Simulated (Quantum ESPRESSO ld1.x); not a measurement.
The numbers below are computed, except where a source is named.
Species: Cm+. Configuration: [Rn] 5f7 7s2.

Level of theory: non-relativistic Kohn-Sham, PW91, spin-unpolarised, spherical densities, point nucleus; relativity is left out, which matters for an element this heavy (ld1.x of Quantum ESPRESSO 7.5).

Energy parts (eV):
total: -772771.0
kinetic: 772618.8
electron-nucleus: -1832210.1
Hartree: 299569.5
exchange-correlation: -12749.2

Orbitals (lengths in bohr, moments of r in powers of bohr; r(max) is where P^2 peaks):
orbital  occ.  eigenvalue (eV)  r(max)   <1/r>      <r^2>       <r^4>
1s          2          -109764   0.010   95.44  0.0003312   2.760e-07
2s          2         -19211.7   0.056   22.67   0.005069  0.00004289
2p          6         -18615.9   0.044   22.72   0.003717  0.00002651
3s          2         -4916.68   0.152   8.962    0.03035    0.001361
3p          6         -4622.35   0.142   8.930    0.02762    0.001175
3d         10         -4072.13   0.111   8.886    0.02081   0.0007431
4s          2         -1275.07   0.330   4.093     0.1343     0.02550
4p          6         -1137.10   0.328   4.020     0.1342     0.02598
4d         10         -879.193   0.315   3.876     0.1317     0.02638
4f         14         -520.186   0.264   3.655     0.1208     0.02529
5s          2         -286.834   0.673   1.928     0.5544      0.4287
5p          6         -231.891   0.689   1.840     0.6004      0.5118
5d         10         -135.013   0.735   1.642     0.7342      0.8062
6s          2         -47.8265    1.44  0.8199      2.757       10.91
6p          6         -32.3865    1.57  0.7276      3.474       17.94
5f          7         -23.2285   0.876   1.182      1.483       4.299
7s          2          -9.1958    3.58  0.3115      17.61       448.2

The highest occupied level is 7s at -9.196 eV. Virial ratio -V/T = 2.00020. For comparison, the ionisation energy in NIST's Atomic Spectra Database is 12.4 eV (semi-empirical). In exact Kohn-Sham theory the highest level is minus the ionisation energy, but local and semilocal functionals leave it too shallow, through self-interaction and a potential that decays too fast; potentials with the right tail come closer. Summed over all electrons, <r^2> = 88.55 bohr^2, which gives a Langevin (diamagnetic) susceptibility term of -70.1 x 10^-6 cm^3/mol.

Beside tabulated values, note that spin-unpolarised runs miss the spin-polarisation part of the exchange energy of open shells.

Time and hardware: the run behind this needed 1 s of wall time on one thread (processor not recorded).
